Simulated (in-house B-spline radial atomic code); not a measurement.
Rf⁷⁺: [Kr] 4d10 4f14 5s2 (5p1/2)2 (5p3/2)3 5d10 5f12 6s2 6p6 (with a hole in an inner shell)

Computed with an all-electron radial atomic-structure program (B-spline basis): Dirac-Hartree-Fock, average of the jj configuration, Fermi nucleus of rms radius 5.95324 fm.

Screening seen three ways: the hydrogenic charge with the same mean radius, Z_r = [3n² - l(l+1)]/(2<r>), the one with the same energy, Z_e = n√(-2ε), and Slater's rules. Values are occupation-weighted means over j. An effective charge above Z reflects the relativistic contraction of the inner shells.

| shell | electrons | ε (eV) | <r> (bohr) | Z_r | Z_e | Slater |
| --- | --- | --- | --- | --- | --- | --- |
| 1s | 2 | -158190 | 0.01124 | 133.40 | 107.83 | 103.70 |
| 2s | 2 | -31342 | 0.04624 | 129.76 | 95.99 | 99.85 |
| 2p | 6 | -25551 | 0.04466 | 111.95 | 86.67 | 99.85 |
| 3s | 2 | -8392.6 | 0.1213 | 111.28 | 74.51 | 92.75 |
| 3p | 6 | -6784.1 | 0.1273 | 98.20 | 66.99 | 92.75 |
| 3d | 10 | -5315.3 | 0.1188 | 88.38 | 59.30 | 82.85 |
| 4s | 2 | -2420.3 | 0.2611 | 91.91 | 53.35 | 76.25 |
| 4p | 6 | -1882.3 | 0.2838 | 81.05 | 47.05 | 76.25 |
| 4d | 10 | -1333.6 | 0.2961 | 70.93 | 39.60 | 64.85 |
| 4f | 14 | -841.83 | 0.2849 | 63.19 | 31.46 | 53.45 |
| 5s | 2 | -672.38 | 0.5274 | 71.11 | 35.15 | 46.70 |
| 5p | 5 | -503.45 | 0.5899 | 61.87 | 30.42 | 46.70 |
| 5d | 10 | -299.24 | 0.6838 | 50.45 | 23.45 | 33.85 |
| 6s | 2 | -187.05 | 1.104 | 48.93 | 22.25 | 16.90 |
| 6p | 6 | -133.9 | 1.302 | 40.72 | 18.82 | 16.90 |
| 5f | 12 | -129.52 | 0.8556 | 36.82 | 15.43 | 23.15 |

The least bound orbital is 6p3/2 at -124.6 eV, and it is also the most diffuse (<r> = 1.364 bohr). The part-filled 5p shell lies below the filled 6p shell in orbital energy.

For the 1s electron the small component carries 17.1 % of the norm, the zero-frequency Breit interaction raises the level by 793.9 eV, self-energy by 590.1 eV, and vacuum polarisation lowers it by 179.7 eV.

Run time: the calculation behind this took 1.3 s of wall time on one thread (processor not recorded).
